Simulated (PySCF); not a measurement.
Trends in electronic spectra. Method used: TDDFT CAM-B3LYP/def2-SVPD, vertical, gas phase, core orbitals frozen in the response in PySCF 2.14.0, density-fitted response routines. Geometries: GFN2-xTB; one conformer of each isolated species. Triplets are in the Tamm–Dancoff approximation. 'Strongest' means the level of largest summed f among the lowest 8 singlets; it needn't be the same kind of state in each.

Question: Rank by computed lowest triplet energy, lowest first.
A. `C=C/C=C(/F)C(=C)F`
B. `CP(C(C)C)C`
C. `O=C1CCCCN1`
D. `C[Si](C)(O)S`
E. `C#C[SiH2]O[SiH2]O[SiH3]`
F. `FC(F)(F)C1=CCPC1`
G. `FP(F)P[SiH3]`
H. `CC(C)(C)N=C=O`

Answer: A (2.56 eV), G (4.00 eV), F (4.23 eV), E (5.03 eV), C (5.18 eV), B (5.41 eV), D (5.65 eV), H (6.05 eV).

```tsv
SMILES	T1 (eV)	S1 (eV)	LUMO (eV)	gap (eV)	strongest (eV)	f (S1)	S1 mainly
C=C/C=C(/F)C(=C)F	2.56	4.90	-0.78	7.04	4.90	0.966	H→L (98%)
FP(F)P[SiH3]	4.00	4.83	-0.11	8.52	5.93	0.007	H→L (96%)
FC(F)(F)C1=CCPC1	4.23	5.98	0.45	9.23	6.99	0.001	H→L (93%)
C#C[SiH2]O[SiH2]O[SiH3]	5.03	5.98	0.44	10.18	8.02	0.000	H→L (60%)
O=C1CCCCN1	5.18	5.62	1.04	9.61	7.20	0.001	H→L+1 (28%)
CC(C)P(C)C	5.41	6.52	1.42	9.16	7.31	0.075	H→L (57%)
C[Si](C)(O)S	5.65	6.08	0.67	9.04	7.82	0.017	H→L+1 (52%)
CC(C)(C)N=C=O	6.05	6.36	0.81	10.17	8.94	0.001	H→L (60%)
```

H and L stand for HOMO and LUMO.

- `C=C/C=C(/F)C(=C)F`: Löwdin shares by element: HOMO carbon 66% or more (atoms not listed hold the other 34%); LUMO carbon 63% or more (atoms not listed hold the other 37%).
- `FP(F)P[SiH3]`: Löwdin shares by element: HOMO phosphorus 78%, fluorine 14%; LUMO phosphorus 41% or more, fluorine 24%, silicon 13% (atoms not listed hold the other 22%).
- `FC(F)(F)C1=CCPC1`: Löwdin shares by element: HOMO phosphorus 62%, carbon 17% or more, hydrogen 6% or more; LUMO carbon 63% or more, phosphorus 7% (atoms not listed hold the other 30%).
- `C#C[SiH2]O[SiH2]O[SiH3]`: Löwdin shares by element: HOMO carbon 65%, silicon 8% or more, hydrogen 5% or more (atoms not listed hold the other 22%); LUMO carbon 35%, silicon 23% or more, oxygen 6% or more (atoms not listed hold the other 35%).
- `O=C1CCCCN1`: Löwdin shares by element: HOMO oxygen 61%, carbon 18% or more, nitrogen 11%; LUMO carbon 42% or more (atoms not listed hold the other 58%).
- `CC(C)P(C)C`: Löwdin shares by element: HOMO phosphorus 60%, carbon 30% or more; LUMO carbon 40% or more (atoms not listed hold the other 60%).
- `C[Si](C)(O)S`: Löwdin shares by element: HOMO sulfur 75%, silicon 8%, hydrogen 7% or more, carbon 4% or more; LUMO oxygen 24%, silicon 20%, hydrogen 13% or more, sulfur 10% (atoms not listed hold the other 34%).
- `CC(C)(C)N=C=O`: Löwdin shares by element: HOMO nitrogen 37%, oxygen 27%, carbon 21% or more (atoms not listed hold the other 15%); LUMO carbon 44% or more, oxygen 9% (atoms not listed hold the other 47%).

Time and hardware: 8 timed runs behind this (TDDFT CAM-B3LYP/def2-SVPD; inputs of 9 to 19 atoms) took 28 to 95 s of wall time each (median 46 s), on one thread of Arm Neoverse N1 or Arm Neoverse V1 (where recorded). Some hosts were shared, so the times are rough.
